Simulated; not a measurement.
Reaction (ligand exchange at a Zr–C bond): `C#[C][Zr]([F])([Cl])[Cl]` + H₂S → `[F][Zr]([SH])([Cl])[Cl]` + `C#C`

Program: an electronic-structure code. Geometries: PBE0-D4/def2-TZVP. ΔE: electronic, gas phase. CBS: MP2 limit from def2 TZ/QZ plus the TZ coupled-cluster correction, frozen cores. This one scheme is used for every species. DFT in def2-TZVPP. B3LYP here is the variant with VWN-RPA as its local correlation; programs differ in this. def2 core potentials past Kr. For Zr outer-core shells are correlated without core-valence functions, which leaves a few kJ/mol of doubt a bond. Each species was taken in one conformer, which may not be the lowest.

(1) Is it downhill or uphill in electronic energy at CCSD(T)/CBS, and by how much? (Best estimate.)

(2) What do these levels give: PBE0-D4, B3LYP-D4, r2SCANh-D4, PBE, r2SCANh, HF/def2-QZVPP? (Best estimate.)

Largest T1 diagnostic among the species: 0.017.

## Answers

(1) The calculation gave: Downhill: ΔE = -0.68 eV.

(2) Computed: PBE0-D4 -0.70, B3LYP-D4 -0.66, r2SCANh-D4 -0.69, PBE -0.68, r2SCANh -0.69, HF/def2-QZVPP -0.59 eV.

Leaving LDA and LC-ωPBE aside and taking each functional with its dispersion term where it has one, the values, not all of them listed here, spread over 0.06 eV, from r2SCAN0-D4 to B97M-V. LDA lies −0.07 eV from PBE without D4. At CCSD(T), def2-SVP lies +0.09 eV from the extrapolated value and def2-TZVPP +0.06 eV.

Wall times of runs on species here (3 to 7 atoms): PBE0-D4/def2-TZVPP single point (4 runs), 0.25 to 4.4 s each; CCSD(T)/def2-TZVPP single point (4 runs), 0.3 s to 4.9 min each. They ran on 2 to 4 threads of Arm Neoverse V1 (where recorded). Some hosts were shared, so the times are rough. The program was a development build.
